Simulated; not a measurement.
Computed order of ionisation of flerovium. At each step one electron was removed from each of the four highest sub-shells of the ion before, moves of one valence electron (up to charge 6) and the configuration listed by NIST were tried, and the lowest configuration was kept. Code: a radial shooting solver on a logarithmic mesh with Libxc functionals. Model: scalar-relativistic Kohn-Sham, r2SCAN, spin-polarised, spherical densities, finite nucleus; meta-GGA in the generalised Kohn-Sham scheme; Fermi nuclear charge, rms radius of each element as measured or else 0.836 A^(1/3) + 0.57 fm. Open shells are filled with parallel spins first.

\begin{tabular}{lrrr}
species & lowest configuration found & margin to the next tried (eV) & IE (eV) \\ \hline
Fl & [Rn] 5f14 6d10 7s2 7p2 & 10.929 & 6.632 \\
Fl+ & [Rn] 5f14 6d10 7s2 7p1 & 12.345 & 12.500 \\
Fl2+ & [Rn] 5f14 6d10 7s2 & 14.335 & 35.474 \\
Fl3+ & [Rn] 5f14 6d10 7s1 & 4.109 & 46.498 \\
Fl4+ & [Rn] 5f14 6d10 & 4.294 & 63.178 \\
Fl5+ & [Rn] 5f14 6d9 & 5.354 & 77.166 \\
Fl6+ & [Rn] 5f14 6d8 & 6.365 & 91.594 \\
Fl7+ & [Rn] 5f14 6d7 & 66.726 & 106.37 \\
Fl8+ & [Rn] 5f14 6d6 & 68.220 & 121.32 \\
Fl9+ & [Rn] 5f14 6d5 & 69.910 & 143.49 \\
Fl10+ & [Rn] 5f14 6d4 & 64.717 & 160.04 \\
Fl11+ & [Rn] 5f14 6d3 & 66.959 & 176.86 \\
Fl12+ & [Rn] 5f14 6d2 & 69.357 & 193.88 \\
Fl13+ & [Rn] 5f14 6d1 & 71.975 & 210.96 \\
\end{tabular}

Open shells are spherical and high-spin; term and fine-structure splittings are not resolved. Spin-orbit splitting is averaged out at the scalar-relativistic level.

Timing: 15 timed runs behind this took 0.4 to 5.8 s of wall time each (median 0.42 s), on one thread (processor not recorded).
